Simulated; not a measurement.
Reactions of C₃H₁₀AlB (`[BH2][Al]([CH3])[CH2]C`).

Isolated molecules relaxed with PBE0-D4/def2-TZVP; ΔE leaves out vibrations. CCSD(T)/CBS adds triple-zeta CCSD(T) − MP2 to the extrapolated MP2 energy (def2 sets, frozen cores). This one scheme is used for every species, atoms too. DFT in def2-TZVPP. Open shells (•) are unrestricted, without spin–orbit coupling. Spin–orbit coupling would lower the free atoms: a little for Al, B, C. Elements past krypton have def2 core potentials. Bonds to Ge, I are less sure, by a few kJ/mol each and by 10 to 20 or more in all where they break to atoms, as the def2 sets lack core-valence functions. Scalar relativity is left out up to krypton. One conformer a species, not always the lowest.

```json
{"reaction": "`[BH2][Al]([CH3])[CH2]C` + `[OH][AlH2]` → `[BH2][Al]([CH3])[O][AlH2]` + `CC`", "ωB97X-V (kJ/mol)": "-181", "PBE-D4 (kJ/mol)": "-168"}
{"reaction": "`[BH2][Al]([CH3])[CH2]C` + `NCS` → `BSCN` + `C[CH2][AlH][CH3]`", "ωB97X-V (kJ/mol)": "-140", "PBE-D4 (kJ/mol)": "-144"}
{"reaction": "`[BH2][Al]([CH3])[CH2]C` + `CI` → `[BH2][Al]([CH3])[CH3]` + `CCI`", "ωB97X-V (kJ/mol)": "-21", "PBE-D4 (kJ/mol)": "-22"}
{"reaction": "`[BH2][Al]([CH3])[CH2]C` + `[OH][GeH3]` → `B[O][GeH3]` + `C[CH2][AlH][CH3]`", "ωB97X-V (kJ/mol)": "-180", "PBE-D4 (kJ/mol)": "-173"}
{"reaction": "`[BH2][Al]([CH3])[CH2]C` + H₂ → `[BH2][AlH][CH3]` + `CC`", "ωB97X-V (kJ/mol)": "-39", "PBE-D4 (kJ/mol)": "-31"}
{"reaction": "`[BH2][Al]([CH3])[CH2]C` + `O[SiH](O)F` → `BO[SiH](O)F` + `C[CH2][AlH][CH3]`", "ωB97X-V (kJ/mol)": "-164", "PBE-D4 (kJ/mol)": "-155"}
{"reaction": "`[BH2][Al]([CH3])[CH2]C` + `OC(F)F` → `CCOC(F)F` + `[BH2][AlH][CH3]`", "ωB97X-V (kJ/mol)": "56", "PBE-D4 (kJ/mol)": "65"}
{"reaction": "`[BH2][Al]([CH3])[CH2]C` → Al• + B• + 3 C• + 10 H•", "ωB97X-V (kJ/mol)": "5352", "PBE-D4 (kJ/mol)": "5393"}
{"reaction": "`[BH2][Al]([CH3])[CH2]C` + `NCF` → `[BH2][Al]([CH3])[NH2]` + `CCCF`", "ωB97X-V (kJ/mol)": "-115", "PBE-D4 (kJ/mol)": "-103"}
{"reaction": "`[BH2][Al]([CH3])[CH2]C` + `OB(O)S` → `COB(O)S` + `[BH2][Al]([CH3])[CH3]`", "ωB97X-V (kJ/mol)": "24", "PBE-D4 (kJ/mol)": "27"}
```

Problem. Give the CCSD(T)/CBS values in the same order. (An estimate is asked.)

Solution. The calculation gave: -181, -139, -23, -178, -34, -162, 64, 5332, -121, 29 kJ/mol.

Largest T1 diagnostic: 0.018, for Al•.

Wall-clock times of runs on species here (2 to 15 atoms): PBE-D4/def2-TZVPP single point (23 runs), 0.1 to 3.4 s each on 2 to 4 threads; wB97X-V/def2-TZVPP single point (23 runs), 0.15 to 12 s each on 2 to 4 threads; PBE0-D4/def2-TZVP relaxation (23 runs), 0.15 s to 3.2 min each on 2 to 4 threads, plus one NVIDIA H100 GPU for one of the runs; PBE0-D4/def2-TZVP vibrational analysis (21 runs), 0.15 s to 3.2 min each on 2 to 4 threads. They ran on various AMD EPYC, Arm Neoverse and Intel Xeon processors (where recorded). Some hosts and some GPUs were shared with other jobs. The program was a development build.
